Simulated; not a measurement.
Reactions of CH6F2SiSn (`[CH3][Sn]([F])([F])[SiH3]`).

Program: an electronic-structure code. Geometries: PBE0-D4/def2-TZVP. ΔE: electronic, gas phase. CCSD(T)/CBS adds triple-zeta CCSD(T) − MP2 to the extrapolated MP2 energy (def2 sets, frozen cores). This one scheme is used for every species. Functionals use def2-TZVPP. No spin–orbit coupling; open shells (•) take unrestricted orbitals. Elements past krypton have def2 core potentials. For Sn outer-core shells are correlated without core-valence functions, which leaves a few kJ/mol of doubt a bond. Each species was taken in one conformer, which may not be the lowest.

| reaction | CCSD(T)/CBS(def2) (kJ/mol) |
| --- | --- |
| `[CH3][Sn]([F])([F])[SiH3]` + CH₄ → `[CH3][Sn]([CH3])([F])[F]` + SiH₄ | ? |
| `[CH3][Sn]([F])([F])[SiH3]` + `O[SiH](O)S` → `CO[SiH](O)S` + `[F][SnH]([F])[SiH3]` | 102 |
| `[CH3][Sn]([F])([F])[SiH3]` + `N=CCN` → `C/N=C\CN` + `[F][SnH]([F])[SiH3]` | 85 |
| `[CH3][Sn]([F])([F])[SiH3]` → `[CH3]`• + `[F][Sn]([F])[SiH3]`• | 306 |

(1) Fill in the missing values. (An estimate is asked.)

Largest T1 diagnostic: 0.018, for `[F][Sn]([F])[SiH3]`•.

Answers

(1) The program gave: `[CH3][Sn]([F])([F])[SiH3]` + CH₄ → `[CH3][Sn]([CH3])([F])[F]` + SiH₄: +35.9 kJ/mol.

Wall times of runs on species here (4 to 13 atoms): PBE0-D4/def2-TZVPP single point (11 runs), 0.25 to 5 s each; PBE0-D4/def2-TZVP vibrational analysis (8 runs), 1.7 s to 2.6 min each. They ran on 2 to 4 threads of various AMD EPYC, Arm Neoverse and Intel Xeon processors (where recorded). Some hosts were shared, so the times are rough. The program was a development build.
